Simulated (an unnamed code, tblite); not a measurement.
Forces on mer-CrBr3(THF)3 (C₁₂H₂₄Br₃CrO₃) at its PBE-D4/def2-SVP geometry. Total charge 0; quartet.

The xTB rows come from tblite. Single mean-field runs in def2-TZVP are fitted with def2-universal-jkfit.

GFN1-xTB (tblite), largest force 0.93 eV/Å:

```xyz
43
positions Å, forces eV/Å
Br    1.675   -2.000    0.364   -0.060    0.083    0.084
Br   -1.702    0.981   -1.747    0.050    0.048    0.100
Br   -0.072   -2.020   -2.722   -0.006   -0.119   -0.169
C    -1.149    1.307    1.538    0.350   -0.390   -0.436
C    -0.652    1.859    2.871   -0.242    0.168    0.424
C     0.806    2.214    2.547    0.252    0.375    0.255
C     1.226    1.038    1.673   -0.352   -0.332   -0.486
C     1.426    1.957   -1.891   -0.173   -0.676    0.323
C     2.819    2.315   -2.391    0.254    0.461   -0.088
C     3.248    1.009   -3.072    0.357   -0.018   -0.413
C     2.732   -0.048   -2.104   -0.750    0.212    0.506
C    -1.444   -2.386    1.342    0.172    0.537   -0.544
C    -2.836   -2.959    1.566   -0.247   -0.243    0.405
C    -3.319   -3.172    0.124   -0.355   -0.367   -0.138
C    -2.813   -1.918   -0.577    0.768    0.394    0.335
Cr   -0.022   -0.578   -0.776   -0.002   -0.203   -0.275
O     0.022    0.685    0.938    0.011    0.486    0.688
O     1.530    0.552   -1.512    0.623    0.381   -0.538
O    -1.575   -1.575    0.135   -0.639   -0.632    0.222
H    -1.941    0.537    1.623    0.327    0.306    0.110
H    -1.513    2.092    0.844    0.153   -0.172    0.292
H    -1.252    2.723    3.215    0.321   -0.348   -0.216
H    -0.691    1.079    3.660    0.028    0.334   -0.401
H     0.854    3.165    1.977   -0.039   -0.467    0.235
H     1.446    2.320    3.444   -0.346   -0.116   -0.382
H     2.020    1.264    0.935   -0.311    0.058    0.323
H     1.551    0.152    2.258   -0.142    0.322   -0.095
H     1.086    2.522   -1.001    0.254   -0.174   -0.338
H     0.649    2.051   -2.675    0.299    0.009    0.176
H     2.802    3.187   -3.074   -0.001   -0.462    0.254
H     3.496    2.556   -1.544   -0.337   -0.157   -0.384
H     2.748    0.906   -4.057    0.215    0.067    0.463
H     4.341    0.930   -3.230   -0.497    0.079    0.139
H     2.428   -1.002   -2.576    0.135    0.388    0.044
H     3.434   -0.263   -1.272   -0.164    0.094   -0.337
H    -1.070   -1.728    2.151   -0.264   -0.272   -0.274
H    -0.681   -3.169    1.154   -0.295    0.175    0.080
H    -2.808   -3.890    2.166   -0.008    0.409   -0.362
H    -3.488   -2.230    2.094    0.331   -0.323   -0.293
H    -2.844   -4.075   -0.313   -0.211    0.431    0.235
H    -4.417   -3.283    0.038    0.501    0.097    0.098
H    -2.553   -2.055   -1.645   -0.127   -0.077    0.410
H    -3.498   -1.051   -0.478    0.168   -0.368   -0.033
```

GFN2-xTB (tblite), largest force 1.02 eV/Å:

```
Br -0.004 0.038 0.001
Br -0.013 -0.022 0.031
Br -0.005 -0.051 -0.070
C 0.390 -0.267 -0.292
C -0.261 0.165 0.451
C 0.272 0.393 0.258
C -0.390 -0.225 -0.326
C -0.014 -0.609 0.176
C 0.258 0.493 -0.094
C 0.368 -0.025 -0.470
C -0.604 0.263 0.323
C 0.011 0.375 -0.521
C -0.250 -0.258 0.434
C -0.367 -0.417 -0.161
C 0.615 0.205 0.328
Cr -0.008 -0.234 -0.316
O 0.011 0.435 0.612
O 0.717 0.525 -0.482
O -0.723 -0.612 0.382
H 0.332 0.321 0.052
H 0.197 -0.208 0.357
H 0.367 -0.439 -0.238
H 0.048 0.373 -0.444
H -0.060 -0.512 0.264
H -0.396 -0.112 -0.474
H -0.319 0.000 0.322
H -0.180 0.389 -0.114
H 0.206 -0.182 -0.331
H 0.399 -0.004 0.166
H 0.009 -0.532 0.331
H -0.359 -0.173 -0.415
H 0.224 0.061 0.540
H -0.601 0.078 0.137
H 0.249 0.421 0.076
H -0.183 0.126 -0.351
H -0.214 -0.262 -0.280
H -0.397 0.171 0.068
H -0.018 0.504 -0.403
H 0.353 -0.347 -0.320
H -0.217 0.505 0.253
H 0.606 0.095 0.092
H -0.241 -0.057 0.453
H 0.191 -0.386 -0.007
```

PBE-D4/def2-TZVP (unnamed code), largest force 0.38 eV/Å:

```
Br 0.013 -0.028 0.021
Br -0.033 0.017 -0.022
Br -0.006 -0.041 -0.060
C -0.356 0.121 0.017
C -0.160 0.020 0.228
C 0.159 0.205 0.062
C 0.362 -0.041 0.108
C -0.176 0.307 -0.079
C 0.114 0.242 0.039
C 0.128 -0.062 -0.234
C 0.233 -0.272 -0.061
C 0.200 -0.166 0.257
C -0.114 -0.052 0.239
C -0.125 -0.186 -0.131
C -0.242 0.024 -0.271
Cr 0.001 -0.002 0.002
O -0.004 -0.114 -0.146
O -0.091 -0.069 0.105
O 0.092 0.114 -0.030
H 0.244 0.206 -0.008
H 0.128 -0.211 0.211
H 0.161 -0.226 -0.116
H 0.014 0.197 -0.213
H -0.018 -0.250 0.142
H -0.178 -0.055 -0.243
H -0.236 -0.039 0.194
H -0.114 0.251 -0.146
H 0.111 -0.170 -0.227
H 0.236 -0.033 0.203
H -0.014 -0.249 0.176
H -0.177 -0.073 -0.217
H 0.128 0.028 0.261
H -0.295 0.019 0.069
H 0.088 0.300 0.132
H -0.193 0.085 -0.227
H -0.118 -0.168 -0.239
H -0.234 0.214 0.045
H 0.011 0.267 -0.187
H 0.177 -0.191 -0.154
H -0.128 0.254 0.126
H 0.295 0.053 0.026
H -0.080 0.031 0.351
H 0.197 -0.258 -0.005
```

Wall time with 43 atoms in the input: PBE-D4/def2-TZVP single point in the unnamed code, 15 s on one NVIDIA H100 GPU, with 2 threads of AMD EPYC 7R13. Time covers all that its run computed. The hosts and some GPUs were shared, and the unnamed code was a development build.
